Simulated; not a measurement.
Wavefunction ladder for `BC(C=O)[SiH2]Cl`

Cartesian coordinates in Å:
```
B -0.4165 -0.6864 -1.4546
C -0.0114 -0.5720 0.0341
C 1.4613 -0.5555 0.3181
O 2.2486 0.1581 -0.2395
Si -0.7364 1.0804 0.6234
Cl -0.2242 1.3264 2.5964
H 0.3677 -0.4299 -2.3145
H -1.5365 -1.0021 -1.7308
H -0.5477 -1.2899 0.6682
H 1.7947 -1.2654 1.1033
H -2.2118 1.0202 0.5393
H -0.1877 2.2161 -0.1433
```

The species carries charge 0 and has multiplicity 1. The structure was optimised at the PBE0-D4/def2-TZVP level. It is one conformer, not always the lowest. Frozen core, restricted reference. CBS rows extrapolate triple and quadruple zeta; past MP2 they add the triple-zeta difference.

```json
{"basis": "def2-TZVPP", "HF (Eh)": "-927.33561", "MP2 corr.": "?", "CCSD corr.": "-1.01945", "(T)": "?", "CCSD(T) total": "?"}
{"basis": "def2-QZVPP", "HF (Eh)": "-927.36543", "MP2 corr.": "?", "CCSD corr.": "–", "(T)": "–", "CCSD(T) total": "–"}
{"basis": "CBS(def2)", "HF (Eh)": "-927.36954", "MP2 corr.": "-1.09362", "CCSD corr.": "?", "(T)": "as TZ", "CCSD(T) total": "?"}
```

Problem. Fill in the withheld values. (Estimate.)

Solution. The program gave: def2-TZVPP MP2 corr.: -0.96412; def2-TZVPP (T): -0.04367; def2-TZVPP CCSD(T) total: -928.39873; def2-QZVPP MP2 corr.: -1.03851; CBS(def2) CCSD corr.: -1.14895; CBS(def2) CCSD(T) total: -928.56216.

Wall times of runs on this molecule (12 atoms): PBE0-D4/def2-TZVPP single point, 5 s; MP2/def2-QZVPP single point, 48 s; PBE0-D4/def2-TZVP relaxation, 72 s; CCSD(T)/def2-TZVPP single point, 6.5 min. They ran on 4 threads of Arm Neoverse V1. The hosts were shared with other jobs. The program was a development build.
